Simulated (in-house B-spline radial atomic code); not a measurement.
Inner levels of protactinium as electrons are removed. A shift is the extra binding of the orbital against the neutral atom ([Rn] 5f2 6d1 7s2). Computed with an all-electron radial atomic-structure program (B-spline basis): non-relativistic Hartree-Fock, average of the configuration, point nuclei.

This level leaves out relativity, spin-orbit splitting included, which matters for heavy ions.

```csv
ion,configuration,shift of 2p (eV),shift of 1s (eV),shift of 2s (eV),radius of 2p (bohr),radius of 1s (bohr),radius of 2s (bohr),Σ<r²> (bohr²),change of density at nucleus (bohr⁻³)
Pa64+,[Ar] 3d9,4020.91,4106.38,3997.09,0.058487,0.016616,0.069301,0.47133,-2856.38
Pa65+,[Ar] 3d8,4225.78,4320.39,4198.5,0.058438,0.016616,0.069249,0.44525,-2653.01
Pa66+,[Ar] 3d7,4432.63,4536.71,4401.77,0.058389,0.016616,0.069196,0.41977,-2446.63
Pa67+,[Ar] 3d6,4641.45,4755.33,4606.9,0.058339,0.016616,0.069141,0.39486,-2237.3
Pa68+,[Ar] 3d5,4852.23,4976.24,4813.87,0.058287,0.016616,0.069086,0.37051,-2024.95
Pa69+,[Ar] 3d4,5064.98,5199.46,5022.69,0.058235,0.016616,0.06903,0.34671,-1809.62
Pa70+,[Ar] 3d3,5279.68,5424.97,5233.33,0.058182,0.016616,0.068973,0.32343,-1591.28
Pa71+,[Ar] 3d2,5496.32,5652.78,5445.81,0.058128,0.016616,0.068915,0.30066,-1369.97
Pa72+,[Ar] 3d1,5714.92,5882.88,5660.1,0.058073,0.016616,0.068856,0.2784,-1145.64
Pa73+,[Ne] 3s2 3p6,5935.45,6115.28,5876.21,0.058017,0.016616,0.068796,0.25661,-918.3
Pa74+,[Ne] 3s2 3p5,6135.58,6344.85,6071.37,0.05801,0.016614,0.068738,0.22839,-677.99
Pa75+,[Ne] 3s2 3p4,6337.03,6576.16,6267.75,0.057962,0.016613,0.068679,0.20057,-435.19
Pa76+,[Ne] 3s2 3p3,6539.78,6809.21,6465.34,0.057914,0.016611,0.06862,0.17316,-189.88
Pa77+,[Ne] 3s2 3p2,?,?,?,?,?,?,?,?
Pa78+,[Ne] 3s2 3p1,6949.2,7280.54,6864.15,0.057817,0.016608,0.068499,0.11952,308.24
Pa79+,[Ne] 3s2,7155.86,7518.82,7065.37,0.057767,0.016606,0.068438,0.093272,561.04
Pa80+,[Ne] 3s1,7351.37,7738.66,7250.69,0.057728,0.016605,0.068437,0.064321,-6798.93
Pa81+,[He] 2s2 2p6,?,?,?,?,?,?,?,?
Pa82+,[He] 2s2 2p5,?,?,?,?,?,?,?,?
Pa83+,[He] 2s2 2p4,8365.94,9051.87,8131.29,0.057156,0.016589,0.067949,0.02724,-12948.1
```

(1) Fill in the row of Pa77+.

(2) Fill in the row of Pa81+.

(3) Fill in the row of Pa82+.

## Answers

(1) shift of 2p (eV): 6743.84; shift of 1s (eV): 7044.01; shift of 2s (eV): 6664.14; radius of 2p (bohr): 0.057866; radius of 1s (bohr): 0.016609; radius of 2s (bohr): 0.06856; Σ<r²> (bohr²): 0.14615; change of density at nucleus (bohr⁻³): 57.92.

(2) shift of 2p (eV): 7547.94; shift of 1s (eV): 7959.88; shift of 2s (eV): 7436.96; radius of 2p (bohr): 0.057688; radius of 1s (bohr): 0.016605; radius of 2s (bohr): 0.068406; Σ<r²> (bohr²): 0.035718; change of density at nucleus (bohr⁻³): -14268.9.

(3) shift of 2p (eV): 7955.55; shift of 1s (eV): 8503.83; shift of 2s (eV): 7783.08; radius of 2p (bohr): 0.057421; radius of 1s (bohr): 0.016597; radius of 2s (bohr): 0.068177; Σ<r²> (bohr²): 0.031438; change of density at nucleus (bohr⁻³): -13611.8.

Time and hardware: 21 timed runs behind this took 0.02 to 0.16 s of wall time each (median 0.04 s), on one thread (processor not recorded).
